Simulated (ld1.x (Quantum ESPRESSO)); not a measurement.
## An all-electron radial function and its pseudo partner (Pa)

Columns: radius, all-electron u(r) and pseudo u(r) of the 5f shell (level -1.74 eV) of protactinium in the configuration [Xe] 4f14 5d10 5f2 6s2 6p6 6d2 7s1 7p0; LDA (PZ), scalar-relativistic, TM scheme, ld1.x (Quantum ESPRESSO) 7.5.

```
r (bohr)  all-electron   pseudo
   0.202        0.3761  -0.0090
   0.405        0.1177  -0.1144
   0.607       -0.3913  -0.3846
   0.810       -0.7021  -0.6925
   1.012       -0.8174  -0.8556
   1.215       -0.8199  -0.8560
   1.418       -0.7683  -0.7813
   1.620       -0.6959  -0.6973
   1.822       -0.6192  -0.6192
   2.025       -0.5457  -0.5457
   2.228       -0.4789  -0.4789
   2.430       -0.4202  -0.4202
   2.632       -0.3691  -0.3691
   2.835       -0.3246  -0.3246
   3.037       -0.2863  -0.2863
   3.240       -0.2532  -0.2532
   3.442       -0.2247  -0.2247
   3.645       -0.1999  -0.1999
   3.847       -0.1784  -0.1784
   4.050       -0.1596  -0.1596
   4.252       -0.1431  -0.1431
   4.455       -0.1286  -0.1286
   4.658       -0.1158  -0.1158
   4.860       -0.1045  -0.1045
   5.062       -0.0944  -0.0944
   5.265       -0.0854  -0.0854
```

Problem. How many radial nodes do the two functions have?

Solution. The all-electron 5f function has n − l − 1 = 1; the pseudo-wave has 0, since the states of the same l below it are removed with the core.

Problem. At about which radius was the pseudo-wave matched?

Solution. 1.90 bohr, where the columns begin to agree (steps of 0.20 bohr).

Problem. Where does each function peak?

Solution. Outermost all-electron maximum near 1.22 bohr, pseudo maximum near 1.22 bohr (to the table’s step).

Problem. Is the pseudo-wave norm-conserving?

Solution. Yes: the TM scheme keeps the norm inside the radius equal to the all-electron one, which fixes the energy derivative of the logarithmic derivative at the level.

Timing: the calculation behind this needed 4.8 s (wall time) on one thread (processor not recorded).
